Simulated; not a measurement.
The numbers below are computed, except where a source is named.
All-electron atom: Bk LVII in [Kr] 4d5.

Code: a radial shooting solver on a logarithmic mesh with Libxc functionals. Model: Dirac Kohn-Sham, BLYP, spin-unpolarised, spherical densities, point nucleus; open shells fill j = l - 1/2 first.

Energy parts (eV):
| part | energy |
|---|---|
| total | -811909.57 |
| kinetic | 1046693.08 |
| electron-nucleus | -2003175.06 |
| Hartree | 155578.53 |
| exchange-correlation | -11006.11 |

Orbitals (lengths in bohr, moments of r in powers of bohr):
[
 {"orbital": "1s1/2", "occ.": "2", "eigenvalue (eV)": "-135074.6", "<1/r>": "136.2", "<r^2>": "0.0002239", "small-component weight": "1.45e-01"},
 {"orbital": "2s1/2", "occ.": "2", "eigenvalue (eV)": "-28211.06", "<1/r>": "34.83", "<r^2>": "0.003267", "small-component weight": "3.45e-02"},
 {"orbital": "2p1/2", "occ.": "2", "eigenvalue (eV)": "-27344.46", "<1/r>": "34.65", "<r^2>": "0.002226", "small-component weight": "3.46e-02"},
 {"orbital": "2p3/2", "occ.": "4", "eigenvalue (eV)": "-22337.17", "<1/r>": "24.25", "<r^2>": "0.003382", "small-component weight": "2.86e-02"},
 {"orbital": "3s1/2", "occ.": "2", "eigenvalue (eV)": "-9419.544", "<1/r>": "12.71", "<r^2>": "0.02079", "small-component weight": "1.22e-02"},
 {"orbital": "3p1/2", "occ.": "2", "eigenvalue (eV)": "-9037.734", "<1/r>": "12.58", "<r^2>": "0.01855", "small-component weight": "1.21e-02"},
 {"orbital": "3p3/2", "occ.": "4", "eigenvalue (eV)": "-7838.169", "<1/r>": "9.830", "<r^2>": "0.02423", "small-component weight": "1.04e-02"},
 {"orbital": "3d3/2", "occ.": "4", "eigenvalue (eV)": "-7266.328", "<1/r>": "9.705", "<r^2>": "0.01798", "small-component weight": "1.02e-02"},
 {"orbital": "3d5/2", "occ.": "6", "eigenvalue (eV)": "-7029.169", "<1/r>": "9.186", "<r^2>": "0.01945", "small-component weight": "9.82e-03"},
 {"orbital": "4s1/2", "occ.": "2", "eigenvalue (eV)": "-4331.790", "<1/r>": "5.942", "<r^2>": "0.08370", "small-component weight": "5.31e-03"},
 {"orbital": "4p1/2", "occ.": "2", "eigenvalue (eV)": "-4160.731", "<1/r>": "5.846", "<r^2>": "0.08140", "small-component weight": "5.22e-03"},
 {"orbital": "4p3/2", "occ.": "4", "eigenvalue (eV)": "-3766.917", "<1/r>": "4.894", "<r^2>": "0.09903", "small-component weight": "4.65e-03"},
 {"orbital": "4d3/2", "occ.": "4", "eigenvalue (eV)": "-3512.547", "<1/r>": "4.770", "<r^2>": "0.09146", "small-component weight": "4.47e-03"},
 {"orbital": "4d5/2", "occ.": "1", "eigenvalue (eV)": "-3434.390", "<1/r>": "4.587", "<r^2>": "0.09616", "small-component weight": "4.34e-03"}
]

The highest occupied level is 4d5/2 at -3434.4 eV. Summed over all electrons, <r^2> = 1.577 bohr^2, which gives a Langevin (diamagnetic) susceptibility term of -1.25 x 10^-6 cm^3/mol. The density falls to 0.001 e/bohr^3 at r = 0.80 bohr. For comparison, the ionisation energy in NIST's Atomic Spectra Database is 3469 eV (theoretical). In exact Kohn-Sham theory the highest level is minus the ionisation energy, but local and semilocal functionals leave it too shallow, through self-interaction and a potential that decays too fast; potentials with the right tail come closer.

Beside tabulated values, note that spin-unpolarised runs miss the spin-polarisation part of the exchange energy of open shells.

The calculation behind this needed 0.15 s of wall time on one thread (processor not recorded).
